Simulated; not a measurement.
Trend from Ac to Lr: ionisation energy by Delta-SCF between NIST ground configurations, and size. All-electron calculation, scalar-relativistic Kohn-Sham, PBE, spin-unpolarised, spherical densities, finite nucleus; Fermi nuclear charge, rms radius of each element as measured or else 0.836 A^(1/3) + 0.57 fm. Program: a radial shooting solver on a logarithmic mesh with Libxc functionals.

species      configuration  configuration of the ion  IE (eV)  NIST (eV)       kind  -e(HOMO) (eV)  outermost  <r> outermost (bohr)  r at 0.001 e/bohr^3 (bohr)
Ac            [Rn] 6d1 7s2                  [Rn] 7s2    5.129      5.380       exp.     2.257 (6d)         7s                  4.34                        5.54
Th            [Rn] 6d2 7s2              [Rn] 6d1 7s2    6.208      6.307       exp.     3.090 (6d)         7s                  4.07                        5.46
Pa        [Rn] 5f2 6d1 7s2              [Rn] 5f2 7s2    5.389        5.9  semi-emp.     2.362 (5f)         7s                  4.14                        5.42
U         [Rn] 5f3 6d1 7s2              [Rn] 5f3 7s2    5.405      6.194       exp.     2.332 (6d)         7s                  4.07                        5.37
Np        [Rn] 5f4 6d1 7s2          [Rn] 5f4 6d1 7s1    6.807      6.266       exp.     2.270 (6d)         7s                  4.00                        5.32
Pu            [Rn] 5f6 7s2              [Rn] 5f6 7s1    6.318      6.026       exp.     1.989 (5f)         7s                  4.13                        5.23
Am            [Rn] 5f7 7s2              [Rn] 5f7 7s1    6.381      5.974       exp.     2.549 (5f)         7s                  4.08                        5.19
Cm        [Rn] 5f7 6d1 7s2              [Rn] 5f7 7s2    5.211      5.992       exp.     2.016 (6d)         7s                  3.83                        5.21
Bk            [Rn] 5f9 7s2              [Rn] 5f9 7s1    6.512      6.198       exp.     3.602 (5f)         7s                  3.99                        5.11
Cf           [Rn] 5f10 7s2             [Rn] 5f10 7s1    6.580      6.282       exp.     3.964 (7s)         7s                  3.95                        5.08
Es           [Rn] 5f11 7s2             [Rn] 5f11 7s1    6.648      6.368       exp.     3.999 (7s)         7s                  3.90                        5.04
Fm           [Rn] 5f12 7s2             [Rn] 5f12 7s1    6.719        6.5  semi-emp.     4.036 (7s)         7s                  3.86                        5.01
Md           [Rn] 5f13 7s2             [Rn] 5f13 7s1    6.790        6.6  semi-emp.     4.075 (7s)         7s                  3.81                        4.98
No           [Rn] 5f14 7s2             [Rn] 5f14 7s1    6.864      6.626       exp.     4.115 (7s)         7s                  3.77                        4.95
Lr       [Rn] 5f14 7s2 7p1             [Rn] 5f14 7s2    3.873       4.96       exp.     1.905 (7p)         7p                  5.21                        5.27

Reference values: NIST Atomic Spectra Database (exp. = measured, semi-emp. = semi-empirical, theory = theoretical value adopted there). Spin polarisation and multiplet splitting are left out, so open shells lie too high by an amount that depends on their filling. Spin-orbit splitting is averaged out at the scalar-relativistic level.

Beside tabulated values, note that spin-unpolarised runs miss the spin-polarisation part of the exchange energy of open shells, and scalar-relativistic runs lack spin-orbit coupling.

Time and hardware: 30 timed runs behind this needed 0.22 to 0.26 s of wall time each (median 0.24 s), on one thread (processor not recorded).
